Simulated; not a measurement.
Spin states of ZrH, started linear. Each multiplicity (4, 6) was relaxed separately, from its own PBE0/def2-TZVP with def2 ECPs geometry; that of the quartet:

```xyz
2

Zr    -0.0348    -0.0280    -0.9283
H      0.0348     0.0280     0.9283
```

Charge 0. Energies are electronic, without zero-point terms. Runs at multiplicity 2 are not shown (unconverged, doubtful or too high), so this orders the listed states alone. The multiplicity alone is fixed; the spatial state is the one that the search reached.

Results with CCSD(T)/def2-TZVP with def2 ECPs (unrestricted):

```csv
state,ΔE (kcal/mol),<S²> of the reference,point group,bonding,Hessian
quartet,0.0,3.76,C∞v,same bonds,minimum
sextet,69.6,8.76,C∞v,separated Zr + H (closest contact Zr···H 5.5 Å),shallow minimum of a very loose contact (lowest mode 33 cm⁻¹)
```

- quartet: Distances (Å): Zr1–H2 1.875.
- sextet: Shortest distance (Å): Zr1···H2 5.47.

Frozen orbitals beyond the core potentials: 0. Spin–orbit coupling is left out, which matters for heavy atoms.
sextet: Which piece holds the spin is not read from the run.
sextet: Distances between the pieces and their soft modes are only loosely converged.
